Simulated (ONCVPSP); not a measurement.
**calcium (Ca) ONCV: all-electron and pseudo phase curves**

* Element: Ca (Z = 20)
* Generator: ONCVPSP 4.0.1
* Type: optimised norm-conserving Vanderbilt (ONCV)
* Functional: PBEsol
* Relativity: scalar-relativistic
* Frozen core: [Ne]
* Valence charge: 10
* Reference configuration: 3s2 3p6 4s1.75 4p0.25
* Partial waves: 3s+4s: rc 1.95 bohr, ncon 4, nbas 8, qcut 6.7 1/bohr, 2 projectors; 3p+4p: rc 2.30 bohr, ncon 4, nbas 9, qcut 4.8 1/bohr, 2 projectors; d scattering state at 0.3 Ha: rc 2.10 bohr, ncon 3, nbas 7, qcut 4.1 1/bohr, 2 projectors, debl 2.7 Ha
* Local potential: polynomial inside 1.55 bohr (lpopt 3, dvloc0 1 Ha)
* Core correction: Teter function, fcfact 3.75, rcfact 1.4

In the d channel the program set the typed energies aside and used -0.082, 2.618 Ha.

The phase is arctan(r·R′/R) of the radial function R(r), unwrapped; energies in Ha, scanned from -3 to 5 Ha. A pole is an energy at which the radial function vanishes at the test radius. The pseudo phase is shifted by a multiple of π to meet the all-electron one at the reference energy, and phase errors are pseudo minus all-electron; the curves can meet again beyond the range given. Levels narrower than the energy grid can be missing from the lists of poles.

```tsv
channel	radius (bohr)	reference energy (Ha)	poles, all-electron	poles, pseudo	unbroken range about the reference energy with phases within 0.05 rad	phase error 1 Ha above the reference energy (rad)
s	1.98	-0.14	-1.48, 4.16	-1.48, 3.98	the whole range	-0.004
p	2.33	-0.06	-0.90, 2.82	-0.90, 2.85	below 4.6	+0.001
d	2.13	-0.08	0.40, 4.10	0.40, 4.24	the whole range	+0.010
```

Phases in the s channel:

| E (Ha) | all-electron | pseudo |
| --- | --- | --- |
| -2.98 | 1.183 | 1.183 |
| -2.76 | 1.123 | 1.123 |
| -2.54 | 1.022 | 1.022 |
| -2.32 | 0.806 | 0.805 |
| -2.10 | 0.149 | 0.149 |
| -1.88 | -0.988 | -0.988 |
| -1.66 | -1.425 | -1.425 |
| -1.44 | -1.595 | -1.595 |
| -1.22 | -1.692 | -1.693 |
| -1.00 | -1.765 | -1.765 |
| -0.78 | -1.829 | -1.829 |
| -0.56 | -1.896 | -1.896 |
| -0.34 | -1.974 | -1.974 |
| -0.12 | -2.075 | -2.075 |
| 0.10 | -2.215 | -2.215 |
| 0.32 | -2.427 | -2.428 |
| 0.54 | -2.759 | -2.760 |
| 0.76 | -3.215 | -3.218 |
| 0.98 | -3.662 | -3.666 |
| 1.20 | -3.978 | -3.983 |
| 1.42 | -4.178 | -4.183 |
| 1.64 | -4.308 | -4.312 |
| 1.86 | -4.397 | -4.402 |
| 2.08 | -4.462 | -4.467 |
| 2.30 | -4.511 | -4.516 |
| 2.52 | -4.551 | -4.556 |
| 2.74 | -4.582 | -4.588 |
| 2.96 | -4.609 | -4.616 |
| 3.18 | -4.633 | -4.640 |
| 3.40 | -4.653 | -4.662 |
| 3.62 | -4.672 | -4.682 |
| 3.84 | -4.689 | -4.701 |
| 4.06 | -4.705 | -4.719 |
| 4.28 | -4.721 | -4.738 |
| 4.50 | -4.736 | -4.757 |
| 4.72 | -4.752 | -4.777 |
| 4.94 | -4.767 | -4.800 |

Run time: the ONCVPSP run behind this took 5.3 s of wall time on one thread (processor not recorded).
